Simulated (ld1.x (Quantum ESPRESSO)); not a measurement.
**Configuration tests for Cm (Z = 96) (RRKJ)**

ld1.x (Quantum ESPRESSO) 7.5 input, shortened:

```
&input
   title='Cm', zed=96., rel=1, dft='PZ', iswitch=3,
   config='[Rn] 5f7 6d1 7s0 7p0'
 /
 &inputp
   pseudotype=2, tm=.false., lloc=2,
   nlcc=.false.
 /
4
6S  1  0   2.00   0.00  2.20  2.20  0.0
6P  2  1   6.00   0.00  2.35  2.35  0.0
5F  4  3   7.00   0.00  0.90  0.90  0.0
6D  3  2   1.00   0.00  2.45  2.45  0.0
 &test
   configts(1)='5f7 6s2 6p6 6d1 7s0 7p0'
 /
```

Energies are relative to the spin-unpolarised reference configuration 5f7 6s2 6p6 6d1 7s0 7p0; without spin polarisation the order of configurations can differ from experiment. Spin-polarised rows fill each open shell by Hund’s rule, majority spin first.

```tsv
valence configuration	charge	ΔE all-electron (eV)	error AE − PS (meV)
5f7 6s2 6p6 6d1 7s2 7p0	0	-20.532	+1538
5f7 6s2 6p6 6d1 7s1 7p0	+1	-13.147	+983
5f7 6s2 6p6 6d0 7s0 7p0	+3	18.994	-14
5f8 6s2 6p6 6d0 7s1 7p0	+1	-17.214	+606
5f7 6s2 6p6 6d0 7s2 7p0	+1	-15.113	+2051
5f7 6s2 6p6 6d1.5 7s1.5 7p0	0	-19.250	+1132
5f6 6s2 6p6 6d1 7s2 7p0	+1	-7.821	+2853
5f7 6s2 6p6 6d1 7s0 7p0 (spin-polarised)	+2	-7.005	+6917
```

Problem. What are ΔE and the potential's error for 5f7 6s2 6p6 6d1 7s2 7p0 (spin-polarised)?

Solution. ΔE = -27.283 eV all-electron; the error (AE − PS) is +8148 meV.

Levels in the configuration 5f7 6s2 6p6 6d1 7s0 7p0 (spin-polarised):

```
  level  all-electron (eV)  pseudo (eV)
  5f up            -22.220      -23.276
  6s up            -71.600      -72.310
  6p up            -41.081      -41.402
  6d up            -15.379      -15.376
6s down            -67.944      -65.611
6p down            -38.198      -37.130
```

Timing: the run behind this needed 2.7 s (wall time) on one thread (processor not recorded).
